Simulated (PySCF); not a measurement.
Frontier orbitals and the lowest excitations

Compound: dimethylphenylphosphine, C8H11P.
Structure used (PBE0-D3(BJ)/def2-SVP), in Å, numbered top down from 1:
```
atom  x, y, z in Å
C1    -2.039    1.254    0.449
P2    -1.284    0.562   -1.097
C3    -2.060   -1.111   -1.089
C4     0.410    0.211   -0.467
C5     1.269    1.308   -0.297
C6     2.572    1.135    0.158
C7     3.053   -0.147    0.431
C8     2.218   -1.246    0.248
C9     0.906   -1.069   -0.194
H10   -1.946    0.566    1.304
H11   -1.543    2.202    0.703
H12   -3.103    1.469    0.267
H13   -1.614   -1.738   -1.876
H14   -1.976   -1.628   -0.120
H15   -3.127   -0.991   -1.330
H16    0.911    2.315   -0.534
H17    3.222    2.003    0.290
H18    4.079   -0.287    0.780
H19    2.588   -2.254    0.453
H20    0.270   -1.947   -0.323
```

Computed, not measured: PySCF, TDDFT wB97X-D/def2-SVPD, vertical, gas phase, core orbitals frozen in the response.

Kohn–Sham orbitals with the atoms that hold most of them (Löwdin shares over 4%, at most four atoms; ? is withheld):

```
orbital  ε (eV)                           atoms
 HOMO-3  -10.99   C4 19%, P2 18%, C3 11%, C5 9%
 HOMO-2   -9.43  C4 22%, C7 17%, P2 16%, C8 10%
 HOMO-1   -9.14  C6 22%, C9 22%, C5 19%, C8 18%
   HOMO       ?                               ?
   LUMO    1.21                               ?
 LUMO+1    1.41  C6 20%, C9 19%, C8 16%, C5 16%
 LUMO+2    2.36   C3 19%, C1 9%, H14 8%, H15 8%
```

Q: Give the leading atoms of the HOMO.

A: P2 (bonded to 3 C) 46%; C4 (bonded to 2 C and P) 11%; C1 (bonded to P and 3 H) 9%; C3 (bonded to P and 3 H) 7%. By element: phosphorus 46%, carbon 27% or more.

Q: Give the leading atoms of the LUMO.

A: C4 (bonded to 2 C and P) 20%; C7 (bonded to 2 C and H) 20%; C5 (bonded to 2 C and H) 12%; C8 (bonded to 2 C and H) 11%.

Q: What is the HOMO energy, and the HOMO–LUMO gap?

A: ε(HOMO) = -8.04 eV; the gap is 9.25 eV (0.3398 hartree).

Q: How does S1 compare with the orbital gap of 9.25 eV?

A: S1 is at 5.22 eV (f = 0.0026), 4.03 eV below the gap, made of HOMO→LUMO+1 (54%), HOMO-1→LUMO (29%), HOMO-2→LUMO+1 (10%). Its leading pair isn't HOMO and LUMO; the energies of that pair differ by 9.45 eV. Without the coupling terms of the response equations the lowest excitation would equal the gap.

Next come S2 at 5.31 eV (f 0.176), HOMO→LUMO (88%); S3 at 6.12 eV (f 0.066), HOMO→LUMO+1 (40%), HOMO-1→LUMO (32%), HOMO-2→LUMO+1 (24%); S4 at 6.31 eV (f 0.0090), HOMO-2→LUMO (48%), HOMO-1→LUMO+1 (43%); S5 at 6.50 eV (f 0.132), HOMO→LUMO+2 (51%), HOMO→LUMO+3 (24%).

One conformer stands for the species.

Run time: the TDDFT wB97X-D/def2-SVPD run behind this (20 atoms in its input) needed 4.4 min of wall time on one thread of Arm Neoverse V1, with a peak memory of 1.3 GiB. The host was shared with other jobs, which can slow a run.
